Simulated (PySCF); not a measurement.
# Ionisation energy of Es⁸⁵⁺ by level of theory

Es⁸⁵⁺ [Ne] 3s2 3p2 (3P) → Es⁸⁶⁺ [Ne] 3s2 3p1 (2P), as a difference of total energies. Calculation: PySCF 2.14, in an uncontracted even-tempered set (16 s from 32 bohr⁻², ratio 2.5; 13 p from 42 bohr⁻², ratio 2.5; 4 d from 160 bohr⁻², ratio 2.7; 4 f from 240 bohr⁻², ratio 2.7); the spin-free X2C one-electron Hamiltonian (Gaussian nucleus). Correlated levels: outer shells: 1s2 frozen; virtual orbitals above 40 to 60 times the deepest correlated orbital energy dropped. The calculations carry no spin-orbit coupling.

```tsv
method	ionisation energy (eV)
UHF	12752.4
MP2 (outer shells)	12753.3
SCS-MP2 (outer shells)	12753.1
CCSD (outer shells)	12753.3
CCSD(T) (outer shells)	12753.3
```

Spin-orbit coupling is strong in these open shells (close to jj coupling). The scalar numbers leave it out and a first-order estimate fails, so it can dominate the gap to the real levels.

Breit and QED terms and the two-electron picture change are absent.

For comparison: 13810 ± 220 eV (theoretical estimate listed by NIST; NIST Atomic Spectra Database, ionization energies).
